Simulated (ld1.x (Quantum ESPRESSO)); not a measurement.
## manganese: excitation energies, all-electron against RRKJ

ld1.x (Quantum ESPRESSO) 7.5 input, shortened:

```
&input
   title='Mn', zed=25., rel=1, dft='PBE', iswitch=3,
   config='[Ar] 3d5 4s2 4p0'
 /
 &inputp
   pseudotype=2, tm=.false., lloc=-1, rcloc=1.05,
   nlcc=.true., rcore=0.50
 /
3
3S  1  0   2.00   0.00  1.00  1.00  0.0
3P  2  1   6.00   0.00  1.10  1.10  0.0
3D  3  2   5.00   0.00  1.85  1.85  0.0
 &test
   configts(1)='3s2 3p6 3d5 4s2 4p0'
 /
```

Occupied shells without a wave of their own: 4s. They enter only through the test configuration that unscreens the potential, and ld1.x also counts them in the model core charge.

Energies are relative to the spin-unpolarised reference configuration 3s2 3p6 3d5 4s2 4p0; without spin polarisation the order of configurations can differ from experiment. The frozen-core shift is the all-electron ΔE with the core orbitals held at their reference shape minus the fully relaxed ΔE.

ld1.x takes every shell without a wave as core, so the model core holds the 4s electrons as well and exchange and correlation see them twice. This cancels in the reference configuration, but the file is broken for other ones, and its errors say nothing about a proper core correction.

```json
{"valence configuration": "3s2 3p6 3d5 4s1 4p0", "charge": "+1", "ΔE all-electron (eV)": "8.416", "error AE − PS (meV)": "-161", "frozen-core shift (meV)": "+0.8"}
{"valence configuration": "3s2 3p6 3d5 4s0 4p0", "charge": "+2", "ΔE all-electron (eV)": "24.015", "error AE − PS (meV)": "-681", "frozen-core shift (meV)": "+2.0"}
{"valence configuration": "3s2 3p6 3d4 4s0 4p0", "charge": "+3", "ΔE all-electron (eV)": "56.534", "error AE − PS (meV)": "-950", "frozen-core shift (meV)": "-0.9"}
{"valence configuration": "3s2 3p6 3d4 4s2 4p1", "charge": "0", "ΔE all-electron (eV)": "7.801", "error AE − PS (meV)": "+83", "frozen-core shift (meV)": "-3.1"}
{"valence configuration": "3s2 3p6 3d5.5 4s1.5 4p0", "charge": "0", "ΔE all-electron (eV)": "-0.482", "error AE − PS (meV)": "-0.6", "frozen-core shift (meV)": "+1.5"}
{"valence configuration": "3s2 3p6 3d6 4s0 4p0", "charge": "+1", "ΔE all-electron (eV)": "6.813", "error AE − PS (meV)": "-271", "frozen-core shift (meV)": "+4.0"}
{"valence configuration": "3s2 3p6 3d3 4s0 4p0", "charge": "+4", "ΔE all-electron (eV)": "107.296", "error AE − PS (meV)": "-547", "frozen-core shift (meV)": "-4.1"}
```

A variational frozen-core shift is positive and of second order in the change. This column holds negative values, so the frozen-core run of ld1.x carries numerical noise or an error of first order here, and the column gives no more than the rough size of the effect.

Timing: the run behind this took 1.8 s (wall time) on one thread (processor not recorded).
